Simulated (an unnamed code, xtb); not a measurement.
One start relaxed at several levels (xtb for GFN2-xTB, else the unnamed code in def2-TZVP; the unnamed code runs restricted): C3H4O (intended: SMILES CC#CO), flat 2D drawing with 0.05 A of noise.

```xyz
8

C     -0.1223     1.0392    -0.9864
C     -0.0014     0.1110    -0.0422
C      0.2569    -0.9736     0.7789
O      0.6091    -1.9561     1.6343
H      0.8391     0.9775    -1.3486
H     -1.1355     1.1709    -0.5411
H     -0.3507     1.8846    -1.6537
H     -0.0953    -2.2536     2.1588
```
Charge 0, spin multiplicity 1.

Bonds are judged by distance (1.2 times the sum of covalent radii, 1.32 for bridging hydrogen, 1.5 where pieces are held stiffly; atoms across a flat four-ring of two O, N, S or halogen bridges, and doubly bridged s-block atoms, are not joined).

| level | first stationary point | lowering from it (kcal/mol) | final structure | point group | C–C bonds (Å) | C–O bonds (Å) | C–H bonds (Å) | lowest mode (cm⁻¹) | rough cost (core-s, shared machine) |
|---|---|---|---|---|---|---|---|---|---|
| GFN2-xTB | minimum | 0.0 | same bonds | C1 | 1.197 to 1.449 | 1.313 | 1.090 | 26 | - |
| B3LYP (VWN5)-D3(BJ) | very flat minimum (lowest mode 9 cm⁻¹; its symmetry is not resolved) | 0.0 | same bonds | C1 (close to Cs) | 1.199 to 1.458 | 1.315 | 1.093 | 9 | 200 |
